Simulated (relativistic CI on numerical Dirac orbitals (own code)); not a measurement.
Line list: Electric-dipole lines, Rg³⁶⁺

Computed by Dirac-Coulomb-Breit CI, orbitals from a KLI potential per configuration, QED by a radiative potential, unscaled Slater integrals (own radial code, finite nucleus).

CI space (outside the closed core [Kr] 4d10 4f14): 5s2 5p6 5d7, 5s2 5p6 5d6 5f, 5s2 5p5 5d8, 5s2 5p4 5d9, 5s2 5p6 5d6 5g, 5s2 5p6 5d6 6s, 5s 5p6 5d8, 5s2 5p6 5d5 5f 6s, 5s2 5p6 5d6 6p, 5s2 5p6 5d5 6s2, 5p6 5d9, 5s2 5p6 5d6 6d, 5s2 5p6 5d5 6p2, 5s 5p5 5d9, 5s2 5p6 5d6 7s, 5s 5p6 5d6 6s2. Levels of other configurations are missing.

```
λ vac (Å)                    Lower                          Upper   A (s⁻¹)        gf  Branching (%)
   46.069   5s2 5p6 5d7 4F_9/2 [1]   5s2 5p6 5d6 5f 4F°_9/2 [199]  9.00e+12  2.86e+01           99.9
   46.101   5s2 5p6 5d7 4F_9/2 [1]   5s2 5p6 5d6 5f 4I°_9/2 [197]  1.11e+11  3.53e-01           91.1
   46.130   5s2 5p6 5d7 4F_9/2 [1]   5s2 5p6 5d6 5f 4D°_7/2 [196]  8.29e+12  2.12e+01           99.4
   54.630   5s2 5p6 5d7 4F_7/2 [4]   5s2 5p6 5d6 5f 4D°_7/2 [186]  1.47e+11  5.26e-01           16.1
   55.299   5s2 5p6 5d7 4F_9/2 [5]   5s2 5p6 5d6 5f 4F°_9/2 [182]  3.09e+11  1.41e+00           33.4
   55.332   5s2 5p6 5d7 4F_7/2 [4]   5s2 5p6 5d6 5f 4P°_5/2 [171]  1.51e+11  4.17e-01           24.1
   55.445   5s2 5p6 5d7 2P_1/2 [8]   5s2 5p6 5d6 5f 4D°_3/2 [187]  4.17e+11  7.69e-01           55.6
   55.514   5s2 5p6 5d7 4P_5/2 [7]   5s2 5p6 5d6 5f 4D°_7/2 [186]  6.43e+11  2.38e+00           70.5
   55.645  5s2 5p6 5d7 2F_7/2 [10]   5s2 5p6 5d6 5f 4H°_7/2 [191]  3.14e+11  1.17e+00           48.1
   55.678   5s2 5p6 5d7 4P_3/2 [6]   5s2 5p6 5d6 5f 4P°_1/2 [177]  5.87e+11  5.45e-01           75.0
   55.684   5s2 5p6 5d7 4F_7/2 [4]   5s2 5p6 5d6 5f 2F°_7/2 [167]  2.30e+11  8.55e-01           35.1
   55.686  5s2 5p6 5d7 2F_7/2 [10]   5s2 5p6 5d6 5f 2F°_5/2 [190]  2.63e+11  7.32e-01           31.6
   55.767   5s2 5p6 5d7 4F_7/2 [4]   5s2 5p6 5d6 5f 2G°_9/2 [165]  1.40e+11  6.51e-01           28.5
   55.851  5s2 5p6 5d7 2F_5/2 [11]   5s2 5p6 5d6 5f 4H°_7/2 [191]  2.76e+11  1.03e+00           42.3
   55.893  5s2 5p6 5d7 2F_5/2 [11]   5s2 5p6 5d6 5f 2F°_5/2 [190]  3.72e+11  1.05e+00           44.9
   56.053  5s2 5p6 5d7 2H_11/2 [9]  5s2 5p6 5d6 5f 2I°_11/2 [183]  4.09e+11  2.31e+00           85.2
   56.053  5s2 5p6 5d7 2H_11/2 [9]   5s2 5p6 5d6 5f 4F°_9/2 [182]  4.44e+11  2.09e+00           48.1
   56.117  5s2 5p6 5d7 2H_11/2 [9]  5s2 5p6 5d6 5f 2H°_11/2 [180]  1.15e+11  6.52e-01           82.4
   56.191  5s2 5p6 5d7 2F_7/2 [10]   5s2 5p6 5d6 5f 2H°_9/2 [188]  3.59e+11  1.70e+00           74.8
   56.239   5s2 5p6 5d7 4P_5/2 [7]   5s2 5p6 5d6 5f 4P°_5/2 [171]  4.06e+11  1.16e+00           64.8
   56.278  5s2 5p6 5d7 2F_5/2 [11]   5s2 5p6 5d6 5f 2P°_3/2 [189]  5.30e+11  1.01e+00           67.1
   56.296   5s2 5p6 5d7 4F_9/2 [5]   5s2 5p6 5d6 5f 2F°_7/2 [167]  3.66e+11  1.39e+00           55.9
   56.388   5s2 5p6 5d7 4P_3/2 [6]   5s2 5p6 5d6 5f 4G°_5/2 [168]  3.51e+11  1.00e+00           68.5
   56.404  5s2 5p6 5d7 2D_3/2 [12]   5s2 5p6 5d6 5f 4G°_5/2 [195]  3.59e+11  1.03e+00           75.2
   56.412   5s2 5p6 5d7 4F_7/2 [4]   5s2 5p6 5d6 5f 2G°_9/2 [157]  2.66e+11  1.27e+00           58.4
   56.558   5s2 5p6 5d7 4F_9/2 [5]  5s2 5p6 5d6 5f 4K°_11/2 [163]  3.97e+11  2.28e+00           78.9
   56.565  5s2 5p6 5d7 2F_7/2 [10]   5s2 5p6 5d6 5f 2F°_5/2 [181]  3.41e+11  9.80e-01           67.7
   56.607  5s2 5p6 5d7 2F_7/2 [10]   5s2 5p6 5d6 5f 2G°_7/2 [179]  2.33e+11  8.97e-01           46.5
   56.662  5s2 5p6 5d7 2H_11/2 [9]  5s2 5p6 5d6 5f 2K°_13/2 [172]  4.60e+11  3.10e+00          100.0
   56.705   5s2 5p6 5d7 4P_3/2 [6]   5s2 5p6 5d6 5f 4F°_3/2 [162]  2.60e+11  5.01e-01           68.9
   56.718   5s2 5p6 5d7 4F_7/2 [4]   5s2 5p6 5d6 5f 2D°_5/2 [152]  3.15e+11  9.10e-01           78.1
   56.719   5s2 5p6 5d7 4F_9/2 [1]   5s2 5p6 5d6 5f 4G°_11/2 [47]  4.70e+11  2.72e+00          100.0
   56.742   5s2 5p6 5d7 2D_5/2 [3]    5s2 5p6 5d6 5f 4F°_7/2 [54]  4.33e+11  1.67e+00           97.9
   56.826   5s2 5p6 5d7 4F_7/2 [4]   5s2 5p6 5d6 5f 4G°_7/2 [150]  2.54e+11  9.85e-01           45.6
   56.959   5s2 5p6 5d7 2D_5/2 [3]    5s2 5p6 5d6 5f 2F°_5/2 [53]  3.18e+11  9.27e-01           74.7
   57.040   5s2 5p6 5d7 4F_9/2 [5]   5s2 5p6 5d6 5f 2G°_9/2 [157]  1.48e+11  7.23e-01           32.5
   57.076   5s2 5p6 5d7 2P_3/2 [2]    5s2 5p6 5d6 5f 2F°_5/2 [50]  3.02e+11  8.84e-01           77.1
   57.165  5s2 5p6 5d7 2H_11/2 [9]   5s2 5p6 5d6 5f 2G°_9/2 [165]  1.83e+11  8.95e-01           37.3
   57.322   5s2 5p6 5d7 2D_5/2 [3]    5s2 5p6 5d6 5f 2D°_3/2 [51]  3.02e+11  5.95e-01           74.2
   57.336   5s2 5p6 5d7 4F_9/2 [1]    5s2 5p6 5d6 5f 2G°_9/2 [46]  4.16e+11  2.05e+00           99.1
   57.403   5s2 5p6 5d7 2P_3/2 [2]    5s2 5p6 5d6 5f 4P°_1/2 [49]  4.05e+11  4.00e-01           98.6
   57.464   5s2 5p6 5d7 4F_9/2 [5]   5s2 5p6 5d6 5f 4G°_7/2 [150]  1.97e+11  7.78e-01           35.3
   57.595   5s2 5p6 5d7 2P_3/2 [2]    5s2 5p6 5d6 5f 4D°_3/2 [48]  2.75e+11  5.47e-01           71.7
   58.145   5s2 5p6 5d7 4F_9/2 [1]       5s2 5p5 5d8 4D°_7/2 [42]  3.71e+11  1.51e+00           96.6
   59.667   5s2 5p6 5d7 4F_9/2 [1]    5s2 5p6 5d6 5f 2F°_7/2 [36]  6.85e+10  2.93e-01           86.0
```

Terms are leading LS components. Brackets give the number of a level in order of energy, since labels repeat. The list gives strong lines, with weight on those to low levels, without lines whose two gauges differ by over a factor of 2.5, among the lowest 200 of 2878 levels, so that lines to higher ones, which can be the strongest, are missing. Levels whose partners in the same complex of configurations lie outside the list can be far off, and so can their lines. Rates are taken at the computed energies, electric ones in the length gauge.

At this charge energies of transitions that change n are usually good to better than 1 %, and those within a shell (Δn = 0) to a few per cent. Terms inside the open d or f shell come out 10 to 20 % too wide with unscaled integrals.

LS names give the leading component of a level, which can be under half, so a name can repeat, a term be missing and a line seem to break the LS rules.

Run time: the run behind this took 4.3 s (wall time) on one thread (processor not recorded).
